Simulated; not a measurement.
Reactions of `[SiH3]O[SiH](Br)O[SiH3]`.

Calculated with an electronic-structure code (gas phase, PBE0-D4/def2-TZVP geometries, no zero-point term in ΔE). CCSD(T)/CBS adds triple-zeta CCSD(T) − MP2 to the extrapolated MP2 energy (def2 sets, frozen cores). This one scheme is used for every species. Functionals use def2-TZVPP. For As, Br, Ge outer-core shells are correlated without core-valence functions, which leaves a few kJ/mol of doubt a bond. Scalar relativity is left out up to krypton. Each species was taken in one conformer, which may not be the lowest.

```json
{"reaction": "`[SiH3]O[SiH](Br)O[SiH3]` + `O[Si]Br` → `[SiH3]O[Si]Br` + `O[SiH](Br)O[SiH3]`", "PBE0-D4 (kJ/mol)": "8", "CCSD(T)/CBS(def2) (kJ/mol)": "7"}
{"reaction": "`[SiH3]O[SiH](Br)O[SiH3]` + `[OH][Ge][OH]` → `[OH][Ge][O][SiH3]` + `O[SiH](Br)O[SiH3]`", "PBE0-D4 (kJ/mol)": "-2", "CCSD(T)/CBS(def2) (kJ/mol)": "-2"}
{"reaction": "`[SiH3]O[SiH](Br)O[SiH3]` + `NCS` → `NC([SiH3])S` + `O[SiH](Br)O[SiH3]`", "PBE0-D4 (kJ/mol)": "101", "CCSD(T)/CBS(def2) (kJ/mol)": "109"}
{"reaction": "`[SiH3]O[SiH](Br)O[SiH3]` + `N[AsH2]` → `N[AsH][SiH3]` + `O[SiH](Br)O[SiH3]`", "PBE0-D4 (kJ/mol)": "66", "CCSD(T)/CBS(def2) (kJ/mol)": "80"}
{"reaction": "`[SiH3]O[SiH](Br)O[SiH3]` + `NC(N)=O` → `NC(=O)N[SiH3]` + `O[SiH](Br)O[SiH3]`", "PBE0-D4 (kJ/mol)": "49", "CCSD(T)/CBS(def2) (kJ/mol)": "52"}
{"reaction": "`[SiH3]O[SiH](Br)O[SiH3]` + `C[SiH2]O` → `C[SiH2]O[SiH3]` + `O[SiH](Br)O[SiH3]`", "PBE0-D4 (kJ/mol)": "-2", "CCSD(T)/CBS(def2) (kJ/mol)": "-1"}
```

Largest T1 diagnostic: 0.015, for `[OH][Ge][OH]`.

Wall-clock times of runs on species here (4 to 13 atoms): PBE0-D4/def2-TZVPP single point (14 runs), 1.3 to 9.6 s each on 2 to 4 threads, plus one NVIDIA H100 GPU for one of the runs; PBE0-D4/def2-TZVP vibrational analysis (11 runs), 34 s to 6.1 min each on 2 to 4 threads. They ran on various AMD EPYC, Arm Neoverse and Intel Xeon processors (where recorded). Some hosts and some GPUs were shared with other jobs. The program was a development build.
